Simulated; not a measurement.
Reactions of CH8AlBOSi, SMILES `[CH3][Al]([SiH3])[BH]O`.

Gas-phase electronic energies from the program, PBE0-D4/def2-TZVP geometries. CCSD(T)/CBS is the MP2 limit (def2-TZVPP, def2-QZVPP) plus CCSD(T) − MP2 in def2-TZVPP, frozen cores. This one scheme is used for every species. Functionals use def2-TZVPP. Elements past krypton have def2 core potentials. For Sn outer-core shells are correlated without core-valence functions, which leaves a few kJ/mol of doubt a bond. One conformer a species, not always the lowest. Close contacts that the SMILES don't draw, and that count in the energies: S···B 2.14 Å in `BCSBO`.

```csv
reaction,PBE-D4 (kJ/mol),PBE0-D4 (kJ/mol),ωB97M-V (kJ/mol),CCSD(T)/CBS(def2) (kJ/mol)
`[CH3][Al]([SiH3])[BH]O` + `C=C(N)S` → `C=C(N)SBO` + `[CH3][AlH][SiH3]`,-132,-134,-136,-134
`[CH3][Al]([SiH3])[BH]O` + `C=CS` → `C=CSBO` + `[CH3][AlH][SiH3]`,-106,-109,-111,-110
`[CH3][Al]([SiH3])[BH]O` + `SS` → `[SiH3]SS` + `[CH3][AlH][BH]O`,-32,-36,-49,-45
`[CH3][Al]([SiH3])[BH]O` + `N=[CH][SnH3]` → `[SiH3]/N=[CH]\[SnH3]` + `[CH3][AlH][BH]O`,-8,-10,-26,-22
`[CH3][Al]([SiH3])[BH]O` + `CO[SiH2]S` → `CO[SiH2]S[SiH3]` + `[CH3][AlH][BH]O`,-44,-49,-61,-58
`[CH3][Al]([SiH3])[BH]O` + `OC(F)[SiH3]` → `FC([SiH3])O[SiH3]` + `[CH3][AlH][BH]O`,-44,-51,-74,-70
`[CH3][Al]([SiH3])[BH]O` + `BCS` → `BCSBO` + `[CH3][AlH][SiH3]`,-154,-152,-148,-145
`[CH3][Al]([SiH3])[BH]O` + propane → `CC(C)BO` + `[CH3][AlH][SiH3]`,-27,-31,-39,-35
`[CH3][Al]([SiH3])[BH]O` + `[SH][SnH3]` → `[SiH3][S][SnH3]` + `[CH3][AlH][BH]O`,-37,-43,-55,-54
`[CH3][Al]([SiH3])[BH]O` + `BN` → `BN[SiH3]` + `[CH3][AlH][BH]O`,-2,-9,-29,-26
```

Largest T1 diagnostic: 0.015, for `[SiH3]/N=[CH]\[SnH3]`.

Wall-clock times of runs on species here (4 to 14 atoms): PBE-D4/def2-TZVPP single point (23 runs), 0.65 to 4 s each on 2 to 4 threads; PBE0-D4/def2-TZVP vibrational analysis (18 runs), 9 s to 4.4 min each on 2 to 4 threads, plus one NVIDIA H100 GPU for one of the runs. They ran on various AMD EPYC, Arm Neoverse and Intel Xeon processors (where recorded). Some hosts and some GPUs were shared, so the times are rough. The program was a development build.
